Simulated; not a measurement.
H$_{3}$B$_{3}$Cl$_{2}$N$_{3}$, charge +1, singlet, geometry from GFN2-xTB (a state made from the parent by changing its charge); MP2/6-311G** in the program.

The program was given this input:
Input:
```yaml
crystal:
  periodic: [false, false, false]
  atoms:
    - {symbol: Cl, position_ang: [-2.73072671, 0.82234927, 0.34660235]}
    - {symbol: B, position_ang: [-1.27096731, 0.05406610, 0.02701600]}
    - {symbol: N, position_ang: [-1.29475643, -1.33089952, -0.53880789]}
    - {symbol: B, position_ang: [-0.05552587, -1.78948111, -0.73099154]}
    - {symbol: N, position_ang: [1.21020199, -1.39411078, -0.57434133]}
    - {symbol: B, position_ang: [1.27233114, -0.01011264, -0.00906130]}
    - {symbol: Cl, position_ang: [2.77744721, 0.68335351, 0.26846757]}
    - {symbol: N, position_ang: [0.01900471, 0.61248138, 0.25019471]}
    - {symbol: H, position_ang: [-2.19207396, -1.76248352, -0.71168277]}
    - {symbol: H, position_ang: [2.07935311, -1.87027065, -0.77227399]}
    - {symbol: H, position_ang: [0.04813061, 1.55114757, 0.63363382]}
basis:
  gaussian:
    orbitals: 6-311G__.json
total_charge: 1
magnetization: {spin_polarized: false}
correlation: {method: mp2}
```
The basis file holds 6-311G** in the JSON format of the Basis Set Exchange.

### Question
Write the output that the program gives for this input, abridged.

### Answer

```
Functional definition: HF
1470 factors; integrals over basis functions are off by at most 1.4e-3 eV
mean field evaluation 1: about -31511.4317 eV, gradient 5.7e1 eV
mean field evaluation 2: about -31511.5307 eV, gradient 5.7e1 eV
mean field evaluation 4: about -31518.1283 eV, gradient 4.1e0 eV
mean field evaluation 8: about -31518.1963 eV, gradient 2.9e-1 eV
mean field -31518.19690827 eV, -1158.2723725778 hartree, gradient 9.7e-6 eV, S^2 0.000000; 0 other end points of the search recorded, 0 dependent functions left out
16 core orbitals not correlated
reference -31518.19690827 eV, -1158.2723725778 hartree; 20, 20 occupied and 144, 144 virtual orbitals, 1470 factors
second order -27.63953664 eV of doubles, -0.00000000 eV of singles
Total energy: -31545.83644491 eV, -1159.2881068147 hartree
```
